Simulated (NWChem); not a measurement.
```csv
,SMILES,formula,geometry optimised at
A,F[SiH](F)N[SiH3],Si2NH5F2,PBE0/def2-SVP
B,C(C=C=CF)Cl,C4H4ClF,PBE0/def2-SVP
C,[CH3][AlH2],CH5Al,PBE0/def2-SVP
D,[SiH2]1C(CC1=O)=O,C3H4O2Si,PBE-D3(BJ)/def2-SVP
```

Problem. Rank by dipole moment, lowest first, as NWChem gives it at PBE/STO-3G. Flexible species stand in one conformer each, which need not be the lowest.

Solution. C (0.08 D), D (0.49 D), A (1.28 D), B (2.02 D)
